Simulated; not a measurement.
Reactions of `O=C=[N][In]([Cl])[Cl]`.

Program: an electronic-structure code. Geometries: PBE0-D4/def2-TZVP. ΔE: electronic, gas phase. CCSD(T)/CBS adds triple-zeta CCSD(T) − MP2 to the extrapolated MP2 energy (def2 sets, frozen cores). This one scheme is used for every species, atoms too. Functionals use def2-TZVPP. No spin–orbit coupling; open shells (•) take unrestricted orbitals. Spin–orbit coupling would lower the free atoms: a little for C, Cl, O; strongly for In. def2 core potentials past Kr. For In, Se outer-core shells are correlated without core-valence functions, so the limit isn't a true one: a few kJ/mol of doubt a bond, and 10 to 20 or more in all where bonds break to atoms. Scalar relativity is left out up to krypton. Each species was taken in one conformer, which may not be the lowest.

```tsv
reaction	revPBE-D4 (eV)	CCSD/CBS(def2) (eV)
`O=C=[N][In]([Cl])[Cl]` + H₂S → `[SH][In]([Cl])[Cl]` + `N=C=O`	-0.49	-0.35
`O=C=[N][In]([Cl])[Cl]` → C• + 2 Cl• + In• + N• + O•	24.26	23.16
`O=C=[N][In]([Cl])[Cl]` + H₂O → `[OH][In]([Cl])[Cl]` + `N=C=O`	0.21	0.37
`O=C=[N][In]([Cl])[Cl]` + silanol → `[SiH3][O][In]([Cl])[Cl]` + `N=C=O`	0.14	0.17
`O=C=[N][In]([Cl])[Cl]` + H₂Se → `[Cl][In]([Cl])[SeH]` + `N=C=O`	-0.70	-0.61
`O=C=[N][In]([Cl])[Cl]` + H₂ → `O=C=[N][InH][Cl]` + HCl	0.77	0.77
`O=C=[N][In]([Cl])[Cl]` + `[OH][AlH][Cl]` → `[OH][In]([Cl])[Cl]` + `O=C=[N][AlH][Cl]`	0.20	0.29
`O=C=[N][In]([Cl])[Cl]` + `C[CH2][In]([F])[F]` → `C[CH2][In]([Cl])[Cl]` + `O=C=[N][In]([F])[F]`	0.13	0.13
`O=C=[N][In]([Cl])[Cl]` + NH₃ → `[NH2][In]([Cl])[Cl]` + `N=C=O`	0.35	0.45
`O=C=[N][In]([Cl])[Cl]` + `C[SiH3]` → `[CH3][In]([Cl])[Cl]` + `O=C=N[SiH3]`	-0.34	-0.37
```

Q: Give the CCSD(T)/CBS values in the same order. (An estimate is asked.)

A: Computed: -0.36, 23.98, 0.35, 0.16, -0.62, 0.81, 0.29, 0.13, 0.43, -0.35 eV.

Largest T1 diagnostic: 0.018, for `N=C=O`.

Wall times of runs on species here (2 to 10 atoms): revPBE-D4/def2-TZVPP single point (23 runs), 0.1 to 7 s each on 2 to 4 threads; PBE0-D4/def2-TZVP vibrational analysis (23 runs), 0.15 s to 2.7 min each on 2 to 4 threads, plus one NVIDIA H100 GPU for one of the runs. They ran on various AMD EPYC and Arm Neoverse processors (where recorded). Some hosts and some GPUs were shared, and the program was a development build.
